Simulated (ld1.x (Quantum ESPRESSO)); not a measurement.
## Which change was made? (Cf, RRKJ)

```
Element                 : Cf (Z = 98)
Generator               : ld1.x (Quantum ESPRESSO) 7.5
Type                    : norm-conserving RRKJ (Kleinman–Bylander form)
Functional              : PBEsol
Relativity              : fully relativistic
Frozen core             : [Xe] 4f14 5d10
Valence charge          : 20
Reference configuration : 5f10 6s2 6p6 6d0 7s2 7p0
Partial waves           : 6p (bound): rc 2.75 bohr; 6d (bound, empty): rc 3.40 bohr; 5f (bound): rc 1.15 bohr; 6s (bound): rc 2.35 bohr
Local potential         : the s channel
Core correction         : none
```

Open shells are filled in proportion to 2j + 1 (rel_dist='average').

Occupied shells without a wave of their own: 7s. They enter only through the test configuration that unscreens the potential.

Cutoffs, loose and tight: the cutoffs (Ry, on a coarse ladder) from which the occupation-weighted sum of valence levels, in a spherical-Bessel basis at the reference potential, stays within 10 and 1 mRy of its value at 400 Ry. They do not see the model core or the augmentation charge, which bear on the density cutoff. Test errors are all-electron minus pseudo excitation energies from the reference, over the configurations 5f10 6s2 6p6 6d0 7s1 7p0; 5f10 6s2 6p6 6d0 7s0 7p0; 5f9 6s2 6p6 6d0 7s0 7p0; 5f10 6s2 6p6 6d0 7s0 7p2; 5f9 6s2 6p6 6d1 7s1 7p0; 5f10 6s2 6p6 6d0 7s1 7p1; 5f10 6s2 6p6 6d1 7s0 7p0; variants that change the core or the reference have their own tests.

The base gives: outcome: generated, misses its reference levels by 1.99 eV; bound ghosts: not determined; largest test error (meV): no test is counted, since the test run did not reproduce the reference configuration.

Q: After one change the result is: outcome: generated, misses its reference levels by 2.54 eV; bound ghosts: not determined; largest test error (meV): no test is counted, since the test run did not reproduce the reference configuration. Which change was it?
A. all radii scaled by about 0.90 (s 2.12, p 2.46, d 3.06, f 1.04 bohr)
B. all radii scaled by about 1.28 (s 3.02, p 3.52, d 4.36, f 1.48 bohr)
C. all radii scaled by about 1.10 (s 2.58, p 3.02, d 3.72, f 1.26 bohr)

A: C. The others give: all radii scaled by about 0.90 (s 2.12, p 2.46, d 3.06, f 1.04 bohr) → outcome: generated, misses its reference levels by 1.30 eV; bound ghosts: not determined; largest test error (meV): no test is counted, since the test run did not reproduce the reference configuration | all radii scaled by about 1.28 (s 3.02, p 3.52, d 4.36, f 1.48 bohr) → outcome: generated, misses its reference levels by 3.62 eV; bound ghosts: not determined; largest test error (meV): no test is counted, since the test run did not reproduce the reference configuration.

Timing: 4 timed runs behind this took 9.9 to 26 s of wall time each, on one thread (processor not recorded).
